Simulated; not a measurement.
B2H6OSi can be A, `BB[SiH2]O`, or B, `BOB[SiH3]`.

Computed with an electronic-structure code on PBE0-D4/def2-TZVP structures; ΔE is electronic, products minus reactants. CBS: MP2 limit from def2 TZ/QZ plus the TZ coupled-cluster correction, frozen cores. Functionals use def2-TZVPP. B3LYP here is the variant with VWN-RPA as its local correlation; programs differ in this. Each species was taken in one conformer, which may not be the lowest. Close contacts that the SMILES don't draw, and that count in the energies: H···B 1.34 Å in `BB[SiH2]O`.

Question: Which is lower in electronic energy at CCSD(T)/CBS, and by how much? (An estimate is asked.)

Answer: Computed: B, by 134.9 kJ/mol.

Question: Give E(B) − E(A) in kJ/mol with LDA (SPW92), B3LYP, BLYP-D4, HF/def2-TZVPP, CCSD/def2-TZVPP, MP2/def2-TZVPP, CCSD(T)/def2-TZVPP. (Best estimate.)

Answer: The calculation gave: LDA (SPW92) -88.2, B3LYP -159.2, BLYP-D4 -147.8, HF/def2-TZVPP -232.3, CCSD/def2-TZVPP -157.1, MP2/def2-TZVPP -132.0, CCSD(T)/def2-TZVPP -144.8. None reverses the order clearly.

Question: Does the order hold for the free energy at 298.15 K (harmonic terms from PBE0-D4)? (Estimate.)

Answer: Computed: Yes: G(B) − G(A) = -141.4 kJ/mol, for one conformer each. Modes under 60 cm⁻¹, often nearly free rotors, make the harmonic entropy too high.

Largest T1 diagnostic: 0.013.

From PBE to PBE0 (25 % exact exchange), in def2-TZVPP and without D4, E(B) − E(A) moves by −12.7 kJ/mol. The D4 term adds +4.4 kJ/mol with B3LYP and +2.1 kJ/mol with PBE0; it sums over pairs of atoms, weighted by their polarisabilities, and B3LYP, whose exchange is more repulsive, gets the larger term.

Wall times of runs on species here (10 atoms): BLYP-D4/def2-TZVPP single point (2 runs), 2.4 s each; PBE0-D4/def2-TZVPP single point (2 runs), 2.8 to 3.2 s each; PBE0-D4/def2-TZVP relaxation (2 runs), 35 to 62 s each; CCSD(T)/def2-TZVPP single point (2 runs), 65 to 78 s each; PBE0-D4/def2-TZVP vibrational analysis (2 runs), 1.9 to 2.1 min each. They ran on 2 threads of Arm Neoverse V1 or Arm Neoverse V2. The hosts were shared, and the program was a development build.
